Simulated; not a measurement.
`C[S][Mg][S]C` + HCl → `C[S][Mg][Cl]` + CH₃SH at 298.15 K and 1 bar (ligand exchange at a Mg–S bond).

Isolated molecules relaxed with PBE0-D4/def2-TZVP; ΔE leaves out vibrations. CBS: MP2 limit from def2 TZ/QZ plus the TZ coupled-cluster correction, frozen cores. This one scheme is used for every species. For Mg outer-core shells are correlated without core-valence functions, which leaves a few kJ/mol of doubt a bond. Each species was taken in one conformer, which may not be the lowest.

```tsv
species	CCSD(T)/CBS energy (Eh)	H − E (kJ/mol)	S (J/(mol·K))
`C[S][Mg][S]C`	-1075.23486	230.5	414.2
HCl	-460.38127	26.6	186.8
`C[S][Mg][Cl]`	-1097.42002	125.1	350.2
CH₃SH	-438.22835	133.0	253.2
```

H − E and S are ideal-gas, rigid-rotor, harmonic terms from PBE0-D4/def2-TZVP, for one conformer and one mirror image of each species. 1 Eh = 2625.50 kJ/mol, R = 8.31446 J/(mol·K).

Q: By hand: ΔE, ΔH, ΔS and ΔG.

A: ΔE = (-1097.42002) + (-438.22835) − (-1075.23486) − (-460.38127) = -0.03224 Eh = -84.6 kJ/mol. Δ(H − E) = 125.1 + 133.0 − 230.5 − 26.6 = 1.0, so ΔH = -83.6 kJ/mol. ΔS = 350.2 + 253.2 − 414.2 − 186.8 = 2.4 J/(mol·K). ΔG = -83.6 − 298.15 × (2.4)/1000 = -84.3 kJ/mol.

Q: By hand: the equilibrium constant, and the temperature at which ΔG would vanish if ΔH and ΔS stayed fixed.

A: log₁₀ K = −ΔG/(RT ln 10) = 14.8. ΔH and −TΔS have one sign here, so there is no such temperature.

The number of gas molecules stays the same, so ΔS is small and ΔH decides. A doubt of 5 kJ/mol in ΔE shifts log₁₀ K by 0.9 here. Other conformers and mirror images would add mixing entropy, several J/(mol·K) or more a flexible species. Modes under 60 cm⁻¹, often nearly free rotors, make the harmonic entropy too high. These are equilibria of isolated gas molecules and say nothing of rates. Largest T1 diagnostic: 0.009 (customary marks: 0.02 for closed shells, 0.045 for open ones).

ΔS is within the doubt of such terms, so its sign, and with it that verdict, could turn.

Wall times of runs on species here (2 to 11 atoms): PBE0-D4/def2-TZVP relaxation (4 runs), 0.65 to 74 s each; PBE0-D4/def2-TZVP vibrational analysis (4 runs), 1.5 s to 2.8 min each. They ran on 2 to 4 threads of Intel Xeon 6975P-C (where recorded). Some hosts were shared with other jobs. The program was a development build.
